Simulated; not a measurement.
The numbers below are computed, except where a source is named.
Species: Fm IV. Configuration: [Rn] 5f10 7s1 (not the ground configuration). Level of theory: scalar-relativistic Kohn-Sham, PBE, spin-polarised, spherical densities, point nucleus; open shells are filled with parallel spins first (spin-orbit coupling, left out, can overturn this in heavy ions) (a radial shooting solver on a logarithmic mesh with Libxc functionals).

Unscreened Slater integrals over Kohn-Sham orbitals (eV). They are taken over the spin-up orbitals. Empty in this configuration: 6d.

\begin{tabular}{lr}
integral & value \\ \hline
F0(7s,7s) & 8.6643 \\
F0(7s,5f) & 10.880 \\
G3(7s,5f) & 0.65519 \\
F0(7s,6p) & 10.373 \\
G1(7s,6p) & 1.2344 \\
F0(7s,6s) & 10.677 \\
G0(7s,6s) & 0.50877 \\
F0(7s,6d) & 9.5622 \\
G2(7s,6d) & 3.5114 \\
F0(5f,5f) & 24.132 \\
F2(5f,5f) & 12.082 \\
F4(5f,5f) & 7.9285 \\
F6(5f,5f) & 5.8368 \\
F0(5f,6p) & 18.533 \\
F2(5f,6p) & 8.0046 \\
G2(5f,6p) & 4.8689 \\
G4(5f,6p) & 3.6664 \\
F0(5f,6s) & 21.505 \\
G3(5f,6s) & 6.4846 \\
F0(5f,6d) & 13.830 \\
F2(5f,6d) & 4.4309 \\
F4(5f,6d) & 2.3077 \\
G1(5f,6d) & 2.1337 \\
G3(5f,6d) & 1.7067 \\
G5(5f,6d) & 1.3174 \\
F0(6p,6p) & 16.194 \\
F2(6p,6p) & 8.8844 \\
F0(6p,6s) & 17.723 \\
G1(6p,6s) & 10.839 \\
F0(6p,6d) & 12.928 \\
F2(6p,6d) & 6.2725 \\
G1(6p,6d) & 6.9031 \\
G3(6p,6d) & 4.3493 \\
F0(6s,6s) & 20.041 \\
F0(6s,6d) & 13.535 \\
G2(6s,6d) & 3.3071 \\
F0(6d,6d) & 11.233 \\
F2(6d,6d) & 6.0515 \\
F4(6d,6d) & 4.0618 \\
\end{tabular}

Derived for the open shells (J is the average intra-shell exchange parameter used in DFT+U). 5f: F4/F2 = 0.656, F6/F2 = 0.483, J = (286 F2 + 195 F4 + 250 F6)/6435 = 1.004 eV.

Timing: the run behind this took 0.42 s of wall time on one thread of Arm Neoverse V2. The host was shared with other jobs, which can slow a run.
